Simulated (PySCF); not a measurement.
# Computed vibrations of Tb(Cp)H2

Tb(Cp)H2 (singlet in the valence; each metal's 4f electrons, 8 of them, lie in its core potential, out of spins and levels). PySCF 2.14.0, RKS PBE0, Tb lcecp-1-SVP with ECP54, C def2-SVP, H def2-SVP; non-relativistic Hamiltonian with scalar-relativistic core potentials where named; density fitting; no spin-orbit coupling. Central differences of gradients.

```xyz
13

Tb   -0.0010    0.0013   -0.6794
C     1.1694    0.3081    1.7147
C     0.0650    1.1983    1.7016
C    -1.1263    0.4266    1.7177
C    -0.7577   -0.9379    1.7133
C     0.6611   -1.0112    1.7097
H     2.2230    0.5883    1.7255
H     0.1219    2.2881    1.7378
H    -2.1455    0.8139    1.7328
H    -1.4463   -1.7841    1.7392
H     1.2582   -1.9244    1.7358
H     1.7722   -0.0066   -1.6995
H    -1.7659    0.0043   -1.7159
```

Run from Python with OMP_NUM_THREADS=4. Where DIIS fails, smearing, a level shift and second-order steps follow.
It took 12 min on 4 threads of Intel(R) Xeon(R) Processor @ 2.70GHz, on a shared host.

Task: What are the harmonic wavenumbers and infrared intensities?

Result: Negative numbers are unstable modes, those under 60 cm⁻¹ near the noise; a finer grid moves soft modes by up to 10 cm⁻¹.
| cm⁻¹ | km/mol | symmetry |
| --- | --- | --- |
| -148 | – |  |
| -73 | – |  |
| -13 | – |  |
| 244 | 7.6 |  |
| 247 | 3.9 |  |
| 249 | 1.3 |  |
| 513 | 284.9 |  |
| 624 | 0.1 |  |
| 626 | 0.2 |  |
| 801 | 2.1 |  |
| 802 | 170.6 |  |
| 818 | 4.6 |  |
| 850 | 0.4 |  |
| 850 | 0.1 |  |
| 913 | 0.6 |  |
| 916 | 0.4 |  |
| 1031 | 25.6 |  |
| 1035 | 14.1 |  |
| 1074 | 0.2 |  |
| 1074 | 0.1 |  |
| 1166 | 1.0 |  |
| 1275 | 0.0 |  |
| 1392 | 751.8 |  |
| 1436 | 3.6 |  |
| 1437 | 150.8 |  |
| 1440 | 349.4 |  |
| 1484 | 0.7 |  |
| 1491 | 0.1 |  |
| 3233 | 0.1 |  |
| 3236 | 0.0 |  |
| 3249 | 0.1 |  |
| 3260 | 0.5 |  |
| 3267 | 0.1 |  |

Task: Is this a minimum?

Result: No: 2 unstable (and 1 more above −25 cm⁻¹, within the noise); the lowest moves the atoms so:
```
Tb   0.00  0.01  0.00
C    0.00  0.00  0.01
C    0.00  0.00  0.02
C    0.00  0.00  0.01
C    0.00  0.00 -0.02
C    0.00  0.00 -0.02
H    0.00 -0.01  0.01
H    0.00  0.00  0.06
H    0.00 -0.01  0.02
H    0.00  0.00 -0.04
H    0.00  0.00 -0.05
H    0.00 -0.70  0.00
H    0.00 -0.71 -0.01
```

An lcecp potential fixes the number of 4f electrons, so in runs with it no electron can move into or out of that shell.
